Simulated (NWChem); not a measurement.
System meant: BH$_{3}$OCl$_{2}$; SMILES of its parts ClBCl.O

The following NWChem deck was run.

```
start job
memory heap 200 mb stack 900 mb global 1100 mb
geometry units angstroms noautoz
  B      0.185290     0.599268     0.000000
  H      0.340554     1.798866     0.000000
  Cl    -0.523089    -0.094289     1.549670
  Cl    -0.523089    -0.094289    -1.549670
  O      1.716799    -0.076022     0.000000
  H      1.673311    -0.669660     0.788698
  H      1.673311    -0.669660    -0.788698
end
basis spherical
  * library def2-svp
end
dft
  odft
  mult 2
  xc xpbe96 cpbe96
  iterations 150
  mulliken
end
task dft energy
```

End of the output:

```
                                 NWChem DFT Module
                                 -----------------

 Summary of "ao basis" -> "ao basis" (spherical)
 ------------------------------------------------------------------------------
       Tag                 Description            Shells   Functions and Types
 ---------------- ------------------------------  ------  ---------------------
 B                          def2-svp                 6       14   3s2p1d
 H                          def2-svp                 3        5   2s1p
 Cl                         def2-svp                 8       18   4s3p1d
 O                          def2-svp                 6       14   3s2p1d

 Summary of "ao basis" -> "ao basis" (spherical)
 ------------------------------------------------------------------------------
       Tag                 Description            Shells   Functions and Types
 ---------------- ------------------------------  ------  ---------------------
 B                          def2-svp                 6       14   3s2p1d
 H                          def2-svp                 3        5   2s1p
 Cl                         def2-svp                 8       18   4s3p1d
 O                          def2-svp                 6       14   3s2p1d

      Symmetry analysis of basis
      --------------------------

        a'         47
        a"         32

  number of electrons :                   50
  multiplicity        :                    2
 ------------------------------------------------------------------------
  no. of electrons and multiplicity not compatible                  50
 ------------------------------------------------------------------------
 ------------------------------------------------------------------------
  current input line :
    22: task dft energy
 ------------------------------------------------------------------------
 ------------------------------------------------------------------------
 There is an error in the input file
 ------------------------------------------------------------------------
 For more information see the NWChem manual at https://nwchemgit.github.io

0: no. of electrons and multiplicity not compatible:Received an Error in Communication
```

Question: What is wrong, and how is it mended?

Answer: The input was rejected before any calculation. Cause: the multiplicity doesn't fit the number of electrons (an even count wants an odd multiplicity, and the reverse). This input runs:
```
start job
memory heap 200 mb stack 900 mb global 1100 mb
geometry units angstroms noautoz
  B      0.185290     0.599268     0.000000
  H      0.340554     1.798866     0.000000
  Cl    -0.523089    -0.094289     1.549670
  Cl    -0.523089    -0.094289    -1.549670
  O      1.716799    -0.076022     0.000000
  H      1.673311    -0.669660     0.788698
  H      1.673311    -0.669660    -0.788698
end
basis spherical
  B library def2-svp
  H library def2-svp
  Cl library def2-svp
  O library def2-svp
end
dft
  xc xpbe96 cpbe96
  iterations 150
  mulliken
end
task dft energy
```
It converges to -1021.49561 Ha (PBE/def2-SVP).
